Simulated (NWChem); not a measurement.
```json
[
 {"": "A", "SMILES": "O[Si]I", "formula": "SiHOI, singlet", "geometry optimised at": "PBE0/def2-SVP"},
 {"": "B", "SMILES": "[SbH3]", "formula": "SbH3", "geometry optimised at": "PBE0-D3(BJ)/def2-TZVP"},
 {"": "C", "SMILES": "B1NBNBN1", "formula": "B3N3H6", "geometry optimised at": "PBE0/def2-SVP"},
 {"": "D", "SMILES": "[F][GaH2]", "formula": "GaH2F", "geometry optimised at": "PBE0-D3(BJ)/def2-TZVP"}
]
```

### Question
Rank by lowest singlet excitation energy, lowest first, as NWChem gives it at B3LYP/def2-SVPD, TDA; def2 core potentials past Kr. Flexible species stand in one conformer each, which need not be the lowest.

### Answer
A (3.60 eV), D (5.62 eV), B (6.28 eV), C (6.71 eV)
